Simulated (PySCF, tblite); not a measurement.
C4H11F3N2Si.
SMILES with atom numbers: `[NH2:1][CH2:2][CH2:3][SiH2:4][NH:5][CH2:6][C:7]([F:8])([F:9])[F:10]` (hydrogens: H11, H12 on N1; H13, H14 on C2; H15, H16 on C3; H17, H18 on Si4; H19 on N5; H20, H21 on C6)

Geometry (GFN2-xTB, Å), atoms numbered from 1 in this order:
```xyz
21
C4H11F3N2Si angstrom
N      3.753   -0.376    0.475
C      2.377   -0.588    0.063
C      1.656    0.669   -0.437
Si    -0.145    0.366   -0.947
N     -0.904   -0.268    0.474
C     -2.234   -0.789    0.466
C     -3.300    0.304    0.540
F     -4.532   -0.203    0.705
F     -3.342    1.063   -0.563
F     -3.088    1.139    1.570
H      3.793    0.307    1.225
H      4.298   -0.011   -0.300
H      1.842   -1.006    0.918
H      2.386   -1.342   -0.728
H      2.197    1.066   -1.298
H      1.708    1.438    0.337
H     -0.722    1.606   -1.483
H     -0.276   -0.714   -1.929
H     -0.671    0.154    1.362
H     -2.404   -1.457    1.319
H     -2.401   -1.339   -0.461
```

Level of theory: PBE0/pcSseg-1 in PySCF (dipole) on a GFN2-xTB geometry, gas phase.

Take the most abundant isotopes and a rigid rotor. The values belong to one conformer with, in the numbering `[NH2:1][CH2:2][CH2:3][SiH2:4][NH:5][CH2:6][C:7]([F:8])([F:9])[F:10]`, H–N1–C2–C3 59° and -59°, N1–C2–C3–Si4 -179°, C2–C3–Si4–N5 58°, C3–Si4–N5–C6 -172°, Si4–N5–C6–C7 -81°.

Q: What are A, B and C (cm⁻¹)?

A: Ia = 173.54, Ib = 1239.40, Ic = 1284.59 u·Å²; 505379 MHz·u·Å²/I gives 2912, 407.8 and 393.4 MHz, that is A = 0.09714, B = 0.01360, C = 0.01312 cm⁻¹.

Q: Classify the top.

A: A near-prolate asymmetric top; Ray's κ = -0.989.

Q: What does the inertial defect say?

A: Not planar: Δ = Ic − Ia − Ib = -128.35 u·Å². For a rigid frame Δ = −2 Σ m c², so Σ m c² = 64.17 u·Å² lies off the ab plane: 13.79 from hydrogen and 50.39 from heavier atoms. The atom farthest from that plane is 1.79 Å away.

Q: Give the other two planar moments, Paa and Pbb, and the rms extents of the mass along the axes.

A: Paa = Σ m a² = (Ib + Ic − Ia)/2 = 1175.22 and Pbb = Σ m b² = (Ia + Ic − Ib)/2 = 109.36 u·Å². With the mass M = 172.06 u, the rms extents √(P/M) along a, b and c are 2.61, 0.80, 0.61 Å.

Q: Predict some low-J microwave lines.

A: The dipole components are |μa| = 1.18 D, |μb| = 0.07 D, |μc| = 0.35 D. Intensities carry the squares of the components, which stand as 1.00 : 0.00 : 0.09 (a : b : c). Some lines, for components of 0.1 D or more:

| type | branch | J(Ka,Kc) | MHz | lower level (cm⁻¹) |
| --- | --- | --- | --- | --- |
| a | R | 2(1,2) ← 1(1,1) | 1588 | 0.110 |
| a | R | 2(1,1) ← 1(1,0) | 1617 | 0.111 |
| a | R | 3(1,3) ← 2(1,2) | 2382 | 0.163 |
| c | Q | 3(1,3) ← 3(0,3) | 2469 | 0.160 |
| a | R | 4(1,4) ← 3(1,3) | 3176 | 0.243 |
| a | R | 4(0,4) ← 3(0,3) | 3204 | 0.160 |
| a | R | 4(3,2) ← 3(3,1) | 3205 | 0.914 |
| a | R | 4(1,3) ← 3(1,2) | 3233 | 0.246 |
| c | R | 1(1,0) ← 0(0,0) | 3320 | 0.000 |
| a | R | 5(2,4) ← 4(2,3) | 4006 | 0.602 |
| a | R | 5(4,1) ← 4(4,0) | 4006 | 1.608 |
| a | R | 5(3,3) ← 4(3,2) | 4006 | 1.021 |
| a | R | 5(3,2) ← 4(3,1) | 4006 | 1.021 |
| c | R | 3(1,2) ← 2(0,2) | 4958 | 0.080 |
| c | Q | 4(2,3) ← 4(1,3) | 7463 | 0.353 |
| c | R | 2(2,0) ← 1(1,0) | 9130 | 0.111 |
| c | R | 2(2,1) ← 1(1,1) | 9144 | 0.110 |
| c | R | 5(2,3) ← 4(1,3) | 11471 | 0.353 |
| c | R | 5(2,4) ← 4(1,4) | 11613 | 0.349 |
| c | Q | 4(3,2) ← 4(2,2) | 12558 | 0.602 |
| c | Q | 3(3,1) ← 3(2,1) | 12558 | 0.495 |
| c | R | 3(3,0) ← 2(2,0) | 14962 | 0.415 |
| c | R | 3(3,1) ← 2(2,1) | 14962 | 0.415 |
| c | R | 5(3,3) ← 4(2,3) | 16565 | 0.602 |
| c | R | 5(4,2) ← 4(3,2) | 21587 | 1.021 |
| c | Q | 5(5,1) ← 5(4,1) | 22605 | 1.741 |
| c | R | 5(5,1) ← 4(4,1) | 26611 | 1.608 |

Q: Estimate the classical rotational partition function at 10 K, 25 K and 200 K.

A: Point group C1, symmetry number σ = 1; q = (√π/σ)·√((kT/h)³/(ABC)), k/h = 20836.6 MHz/K: 7800 at 10 K, 30800 at 25 K, 698000 at 200 K.

Its GFN2-xTB frequencies are all real (lowest 21 cm⁻¹). Constants of a rigid frame at the computed geometry: no zero-point averaging, no centrifugal distortion. A rigid rotor knows nothing of inversion at nitrogen, which can split or shift real lines. Quadrupole hyperfine structure (14N) is left out.

The run took 76 s on one thread, Intel Xeon Platinum 8259CL at 2.50 GHz (x86_64), shared host with 96 logical CPUs at a one-minute load of 51, and the process peaked at 1.1 GiB of memory. This is the PBE0/pcSseg-1 job that gave the dipole, with the shieldings it also computed.
